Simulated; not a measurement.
Reactions of `O[CH2][SnH2][OH]`.

Calculated with an electronic-structure code (gas phase, PBE0-D4/def2-TZVP geometries, no zero-point term in ΔE). CBS: MP2 limit from def2 TZ/QZ plus the TZ coupled-cluster correction, frozen cores. This one scheme is used for every species. Functionals use def2-TZVPP. def2 core potentials past Kr. For Sn, Te outer-core shells are correlated without core-valence functions, which leaves a few kJ/mol of doubt a bond. One conformer a species, not always the lowest.

| reaction | CCSD/CBS(def2) (kcal/mol) | ωB97X-V (kcal/mol) | B2PLYP (kcal/mol) | PBE0-D4 (kcal/mol) | CCSD(T)/CBS(def2) (kcal/mol) |
| --- | --- | --- | --- | --- | --- |
| `O[CH2][SnH2][OH]` + `N=C=O` → `O=C=NCO` + `[OH][SnH3]` | 5.1 | 2.4 | 2.8 | 2.5 | 5.1 |
| `O[CH2][SnH2][OH]` + CH₃NH₂ → `C[NH][SnH2][OH]` + CH₃OH | -7.2 | -7.1 | -7.5 | -6.3 | -7.5 |
| `O[CH2][SnH2][OH]` + `NC#C[TeH]` → `NC#[C][SnH2][OH]` + `OC[TeH]` | -10.1 | -9.4 | -10.2 | -9.6 | -10.5 |
| `O[CH2][SnH2][OH]` + `COCCO` → `C[O][SnH2][OH]` + `OCCCO` | -19.7 | -18.5 | -18.9 | -17.7 | -19.7 |
| `O[CH2][SnH2][OH]` + `CNC` → `CN(C)CO` + `[OH][SnH3]` | 0.0 | -2.3 | -1.0 | -1.9 | -0.3 |

Largest T1 diagnostic: 0.018, for `N=C=O`.

Wall times of runs on species here (4 to 14 atoms): PBE0-D4/def2-TZVPP single point (15 runs), 0.8 to 4.7 s each; PBE0-D4/def2-TZVP vibrational analysis (10 runs), 16 s to 3.4 min each. They ran on 2 to 4 threads of various AMD EPYC, Arm Neoverse and Intel Xeon processors (where recorded). Some hosts were shared, and the program was a development build.
